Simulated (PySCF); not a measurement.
A calculated (PBE, PySCF 2.14, aug-cc-pVTZ-X2C, the spin-free X2C one-electron Hamiltonian (Gaussian nucleus)) atom or ion has these occupied shells.

```
shell  electrons  orbital energy (eV)  rms radius, mean of both spins (bohr)
 1s α          1            -103665.2                                 0.0163
 1s β          1            -103665.2                                 0.0163
 2s α          1             -19045.8                                 0.0661
 2s β          1             -19045.8                                 0.0661
 2p α          3             -16166.9                                 0.0617
 2p β          3             -16166.9                                 0.0617
 3s α          1              -4724.7                                  0.169
 3s β          1              -4724.7                                  0.169
 3p α          3              -3910.9                                  0.173
 3p β          3              -3910.9                                  0.173
 3d α          5              -3105.4                                  0.158
 3d β          5              -3105.4                                  0.158
 4s α          1              -1158.2                                  0.365
 4s β          1              -1158.2                                  0.365
 4p α          3              -889.99                                  0.391
 4p β          3              -889.98                                  0.391
 4d α          5              -589.17                                  0.412
 4d β          5              -589.16                                  0.412
 4f α          7              -270.66                                  0.420
 4f β          7              -270.65                                  0.420
 5s α          1              -240.36                                  0.777
 5s β          1              -240.33                                  0.777
 5p α          3              -159.74                                  0.873
 5p β          3              -159.71                                  0.873
 5d α          5              -68.331                                   1.06
 5d β          5              -68.296                                   1.06
 6s α          1              -34.128                                   1.78
 6s β          1              -33.992                                   1.78
 6p α          3              -16.260                                   2.23
 6p β          3              -15.962                                   2.23
 7s α          1               -3.298                                   5.09
 6d α          1               -1.584                                   4.84
```

(1) Name the element and its charge.

Results:

(1) Ra (radium, neutral), in [Rn] 6d1 7s1, high-spin 3D determinant (an excited configuration).
